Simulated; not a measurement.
Someone meant to run HF/def2-SVP on OTe (SMILES O=[Te]), triplet, geometry from GFN2-xTB (core potentials on Te).

The program was given this input:
Input:
```yaml
crystal:
  atoms:
    - {symbol: O, position_ang: [-0.00000000, -0.00000000, -1.56412833]}
    - {symbol: Te, position_ang: [0.00000000, 0.00000000, 0.24063513]}
basis:
  gaussian:
    orbitals: def2-SVP
hamiltonian:
  xc: hf
magnetization: {spin_polarized: true, initial_magnetization: 2}
```

It wrote (shortened):

```
Error: YAML parse error: error: line 2 column 3: crystal: missing field `lattice` (a structure is typed as `lattice` and `atoms`, a molecule's as `atoms` in Å alone, or read from a run's directory, `checkpoint`)
 --> <input>:2:3
  |
1 | crystal:
2 |   atoms:
  |   ^ crystal: missing field `lattice` (a structure is typed as `lattice` and `atoms`, a molecule's as `atoms` in Å alone, or read from a run's directory, `checkpoint`)
3 |     - {symbol: O, position_ang: [-0.00000000, -0.00000000, -1.56412…
4 |     - {symbol: Te, position_ang: [0.00000000, 0.00000000, 0.2406351…
  |
```

Diagnose this run.

periodic was left out. The program stops before any SCF cycle: `Error: YAML parse error: error: line 2 column 3: crystal: missing field 'lattice' (a structure is typed as 'lattice' and 'atoms', a molecule's as 'atoms' in Å alone, or read from a run's directory, 'checkpoint')`. Mend: periodic: [false, false, false].
```diff
 crystal:
+  periodic: [false, false, false]
   atoms:
```
The mended run converges to -341.72531 Eh.
